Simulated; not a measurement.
Basis sets compared for C6H10MnO6 (relaxed from a model of cis-Mn(H2O)2(malonaldehydate)2, whose bonding it doesn't keep). The state is a sextet with charge 0. Geometry r2SCAN-D4/def2-SVP. The program on 8 threads of Arm Neoverse V1 on a shared host; times are rough, and most runs start from earlier orbitals.

```xyz
23

Mn   -0.194   -0.155   -0.539
O     2.556    1.259    0.481
H     2.558    0.283    0.580
H     1.753    1.483    0.991
O     1.256    0.897   -1.739
H     1.896    1.172   -1.005
H     0.915    1.715   -2.124
O    -0.185    1.196    1.082
C    -1.058    2.087    1.335
C    -2.143    2.456    0.531
C    -2.399    1.910   -0.746
O    -1.740    1.011   -1.332
H    -0.939    2.635    2.294
H    -2.809    3.241    0.896
H    -3.271    2.330   -1.297
O     1.469   -1.215    0.295
C     1.557   -2.467    0.480
C     0.583   -3.429    0.180
C    -0.667   -3.126   -0.393
O    -1.100   -1.985   -0.716
H     2.505   -2.838    0.927
H     0.808   -4.475    0.401
H    -1.349   -3.984   -0.582
```

The 6-31G sets use Cartesian d functions. In the sextet geometry the species has come apart into loosely held pieces.

Binding counts from free atoms (Mn sextet, O triplet, H doublet, C triplet) in the same basis, without a counterpoise term.

```json
{"level": "HF/STO-3G", "functions": "88", "energy (Eh)": "-1811.0511", "HOMO (eV)": "-4.84", "LUMO (eV)": "6.33", "binding per atom (eV)": "3.22", "wall time": "2.8 s"}
{"level": "HF/6-31G", "functions": "157", "energy (Eh)": "-1831.8080", "HOMO (eV)": "-9.11", "LUMO (eV)": "2.33", "binding per atom (eV)": "2.79", "wall time": "3.7 s"}
{"level": "PBE-D4/def2-SVP", "functions": "249", "energy (Eh)": "-1835.5139", "HOMO (eV)": "-3.87", "LUMO (eV)": "-2.56", "binding per atom (eV)": "4.70", "wall time": "6.5 s"}
{"level": "PBE0-D4/def2-SVP", "functions": "249", "energy (Eh)": "-1835.5532", "HOMO (eV)": "-6.05", "LUMO (eV)": "-1.52", "binding per atom (eV)": "4.53", "wall time": "9 s"}
```

Estimate the rows for PBE-D4/def2-TZVP (with forces), PBE0-D4/def2-TZVP.


```tsv
level	functions	energy (Eh)	HOMO (eV)	LUMO (eV)	binding per atom (eV)	wall time
PBE-D4/def2-TZVP (with forces)	477	-1836.4518	-4.05	-2.82	4.61	15 s
PBE0-D4/def2-TZVP	477	-1836.4794	-6.14	-1.72	4.45	45 s
```
